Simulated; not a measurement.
Reaction (ligand exchange at a Ge–C bond): `C=C=C[CH2][GeH3]` + `CN[SiH2]F` → `C[N]([GeH3])[SiH2]F` + `C=C=CC`

Gas-phase electronic energies from the program, PBE0-D4/def2-TZVP geometries. CCSD(T)/CBS adds triple-zeta CCSD(T) − MP2 to the extrapolated MP2 energy (def2 sets, frozen cores). Functionals use def2-TZVPP. B3LYP here is the variant with VWN-RPA as its local correlation; programs differ in this. For Ge outer-core shells are correlated without core-valence functions, which leaves a few kJ/mol of doubt a bond. Scalar relativity is left out up to krypton. Each species was taken in one conformer, which may not be the lowest.

`C=C=C[CH2][GeH3]`:

Cartesian coordinates in Å:
```
C -2.075 -0.287 1.867
C -0.876 -0.257 1.367
C 0.324 -0.231 0.859
C 0.685 -0.699 -0.514
Ge 1.063 0.820 -1.712
H -2.764 0.542 1.733
H -2.428 -1.140 2.440
H 1.124 0.189 1.467
H -0.125 -1.284 -0.952
H 1.578 -1.328 -0.484
H 1.551 0.313 -3.082
H 2.156 1.706 -1.089
H -0.213 1.656 -1.900
```

`CN[SiH2]F`:

Cartesian coordinates in Å:
```
C 0.686 0.899 0.839
N 0.224 -0.408 0.417
Si -0.662 -0.730 -0.989
F -2.214 -0.323 -0.914
H 0.032 1.362 1.586
H 1.697 0.845 1.254
H 0.725 1.567 -0.024
H 0.246 -1.103 1.146
H -0.631 -2.191 -1.223
H -0.103 0.082 -2.093
```

`C[N]([GeH3])[SiH2]F`:

```xyz
13

C     1.296   -0.819    0.000
N     0.066   -0.043   -0.117
Ge   -1.405   -0.769    0.734
Si    0.099    1.523   -0.771
F     0.609    2.641    0.263
H     1.137   -1.858   -0.311
H     1.687   -0.830    1.024
H     2.074   -0.404   -0.647
H    -1.647   -2.166    0.136
H    -2.595    0.166    0.493
H    -1.111   -0.912    2.240
H     1.067    1.561   -1.893
H    -1.278    1.910   -1.151
```

`C=C=CC`:

Cartesian coordinates in Å:
```
C -1.580 -0.761 1.151
C -0.581 -0.580 0.339
C 0.419 -0.396 -0.473
C 1.107 0.915 -0.699
H -1.421 -1.033 2.190
H -2.607 -0.647 0.817
H 0.786 -1.255 -1.031
H 2.169 0.844 -0.448
H 0.662 1.704 -0.094
H 1.044 1.209 -1.751
```

```json
{"level": "PBE-D4", "ΔE (kcal/mol)": "-4.2", "difference from CCSD(T)/CBS": "1.2"}
{"level": "r2SCAN-D4", "ΔE (kcal/mol)": "-5.0", "difference from CCSD(T)/CBS": "0.4"}
{"level": "PBE0-D4", "ΔE (kcal/mol)": "-4.5", "difference from CCSD(T)/CBS": "0.9"}
{"level": "B3LYP-D4", "ΔE (kcal/mol)": "-5.4", "difference from CCSD(T)/CBS": "0.0"}
{"level": "ωB97X-V", "ΔE (kcal/mol)": "-5.7", "difference from CCSD(T)/CBS": "-0.3"}
{"level": "ωB97M-V", "ΔE (kcal/mol)": "-5.4", "difference from CCSD(T)/CBS": "0.0"}
{"level": "B2PLYP", "ΔE (kcal/mol)": "-5.3", "difference from CCSD(T)/CBS": "0.1"}
{"level": "PBE", "ΔE (kcal/mol)": "-3.5", "difference from CCSD(T)/CBS": "1.9"}
{"level": "r2SCAN", "ΔE (kcal/mol)": "-4.9", "difference from CCSD(T)/CBS": "0.5"}
{"level": "PBE0", "ΔE (kcal/mol)": "-3.9", "difference from CCSD(T)/CBS": "1.5"}
{"level": "B3LYP", "ΔE (kcal/mol)": "-4.4", "difference from CCSD(T)/CBS": "1.0"}
{"level": "HF/def2-TZVPP", "ΔE (kcal/mol)": "-6.3", "difference from CCSD(T)/CBS": "-0.9"}
{"level": "MP2/def2-TZVPP", "ΔE (kcal/mol)": "-5.9", "difference from CCSD(T)/CBS": "-0.5"}
{"level": "SCS-MP2/def2-TZVPP", "ΔE (kcal/mol)": "-6.4", "difference from CCSD(T)/CBS": "-1.0"}
{"level": "CCSD/def2-TZVPP", "ΔE (kcal/mol)": "-5.9", "difference from CCSD(T)/CBS": "-0.5"}
{"level": "CCSD(T)/def2-TZVPP", "ΔE (kcal/mol)": "-6.0", "difference from CCSD(T)/CBS": "-0.6"}
{"level": "HF/def2-QZVPP", "ΔE (kcal/mol)": "-6.5", "difference from CCSD(T)/CBS": "-1.1"}
{"level": "MP2/def2-QZVPP", "ΔE (kcal/mol)": "-5.7", "difference from CCSD(T)/CBS": "-0.3"}
{"level": "SCS-MP2/def2-QZVPP", "ΔE (kcal/mol)": "-6.1", "difference from CCSD(T)/CBS": "-0.7"}
{"level": "HF/CBS(def2)", "ΔE (kcal/mol)": "-6.5", "difference from CCSD(T)/CBS": "-1.1"}
{"level": "MP2/CBS(def2)", "ΔE (kcal/mol)": "-5.4", "difference from CCSD(T)/CBS": "0.0"}
{"level": "CCSD/CBS(def2)", "ΔE (kcal/mol)": "-5.3", "difference from CCSD(T)/CBS": "0.1"}
{"level": "CCSD(T)/CBS", "ΔE (kcal/mol)": "-5.4", "difference from CCSD(T)/CBS": "0"}
```

Largest T1 diagnostic among the species: 0.012.

The D4 term adds −1.0 kcal/mol with B3LYP and −0.5 kcal/mol with PBE0; it sums over pairs of atoms, weighted by their polarisabilities, and B3LYP, whose exchange is more repulsive, gets the larger term.

CCSD(T)/CBS has its own doubt, a few kJ/mol and more with outer-core shells, so smaller differences from it don't rank the levels.

Wall times of runs on species here (10 to 13 atoms): PBE0-D4/def2-TZVPP single point (4 runs), 1 to 11 s each on 2 to 4 threads, plus one NVIDIA H100 GPU for 2 of the runs; B3LYP-D4/def2-TZVPP single point (4 runs), 2 to 7 s each on 2 to 4 threads, plus one NVIDIA H100 GPU for 2 of the runs; wB97X-V/def2-TZVPP single point (4 runs), 2.5 to 17 s each on 2 to 4 threads, plus one NVIDIA H100 GPU for 2 of the runs; B97M-V/def2-TZVPP single point (3 runs), 2.5 to 25 s each on 2 to 4 threads, plus one NVIDIA H100 GPU for one of the runs; MP2/def2-QZVPP single point (4 runs), 6 to 23 s each on 2 to 4 threads, plus one NVIDIA H100 GPU for 2 of the runs; PBE0-D4/def2-TZVP vibrational analysis (3 runs), 53 s to 3.2 min each on 2 to 4 threads, plus one NVIDIA H100 GPU for one of the runs. They ran on AMD EPYC 7R13 or Intel Xeon Platinum 8488C (where recorded). Some hosts and some GPUs were shared, so the times are rough. The program was a development build.
